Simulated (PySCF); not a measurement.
# Levels of Db¹⁰⁰⁺ from EOM-EA-GCCSD

Reference: closed-shell Db¹⁰¹⁺, [He] 2s2; one electron is added. Calculated with PySCF 2.14, two-component X2C-1e with screened spin-orbit coupling, an uncontracted even-tempered set (16 s from 29 bohr⁻², ratio 2.6; 14 p from 38 bohr⁻², ratio 2.6; 7 d from 38 bohr⁻², ratio 2.8; 4 f from 720 bohr⁻², ratio 2.8); frozen nothing; the 26 highest virtual spinors dropped; of the others 56 kept and the rest restored at second order. No Breit or QED terms. Binding energies in eV.

| level | Koopmans | second order | EOM-CCSD |
| --- | --- | --- | --- |
| 2p1/2 | 44575.4 | 44573.6 | 44568.3 |
| 2p3/2 | 36526.4 | 36528.0 | 36528.0 |

For comparison, the ionisation energy of Db¹⁰⁰⁺ is 44500 ± 500 eV (theoretical estimate listed by NIST; NIST Atomic Spectra Database, ionization energies).

Only part of the computed levels is shown.
